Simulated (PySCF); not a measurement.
# Two-component Hartree-Fock for Fr⁶⁵⁺ (francium, charge +65)

Start: [Ar] 3d4; 3d3/2 filled at m_j = -3/2, -1/2, +1/2, +3/2. Calculated with PySCF 2.14 in an uncontracted even-tempered set (15 s from 22 bohr⁻², ratio 2.8; 13 p from 29 bohr⁻², ratio 2.8; 8 d from 29 bohr⁻², ratio 2.8; 3 f from 92 bohr⁻², ratio 3): generalised Hartree-Fock with the X2C-1e Hamiltonian and a Gaussian nucleus; one run each with spin-orbit coupling (SO) switched off, then screened by Boettger's factors.

| spinor shell | electrons | ε, spin-free (eV) | ε, screened SO (eV) | weight of nominal j (screened SO) | rms radius, screened SO (bohr) |
| --- | --- | --- | --- | --- | --- |
| 1s1/2 | 2 | -106601.7 | -106534.9 | 1.000 | 0.0166 |
| 2s1/2 | 2 | -23505.2 | -23478.5 | 1.000 | 0.0668 |
| 2p1/2 | 2 | -20645.8 | -22800.9 | 1.000 | 0.0562 |
| 2p3/2 | 4 | -20645.8 | -19828.2 | 1.000 | 0.0648 |
| 3s1/2 | 2 | -8922.8 | -8914.0 | 1.000 | 0.165 |
| 3p1/2 | 2 | -8083.9 | -8651.5 | 1.000 | 0.156 |
| 3p3/2 | 4 | -8083.9 | -7862.0 | 1.000 | 0.173 |
| 3d3/2 | 4 | -7434.6 | -7511.3 | 1.000 | 0.147 |

| quantity | spin-free | screened SO |
| --- | --- | --- |
| E (hartree) | -19807.09567 | -19874.78875 |
| M_J | 0 | 0 |
| ⟨J²⟩ | 4.000 | 0.000 |
| ⟨L²⟩ | 6.000 | 2.522 |
| ⟨S²⟩ | 6.000 | 2.522 |

Breit and QED terms are absent; they matter most for the inner s and p1/2 levels.

Densities and radii are taken from the X2C orbitals without a picture-change correction, which distorts them close to the nucleus.

Without spin-orbit coupling the j labels of p, d and f shells carry no meaning; the spin-free column gives the mean over the occupied spinors of each nl shell, and its ⟨J²⟩ belongs to a mixture of degenerate components.

Timing: of two timed runs behind this, the shorter took 4.6 s of wall time and the longer 11 s, on one thread of Arm Neoverse V2. The hosts were shared with other jobs, which can slow a run. Work shared with other runs, such as the integrals, isn't counted.
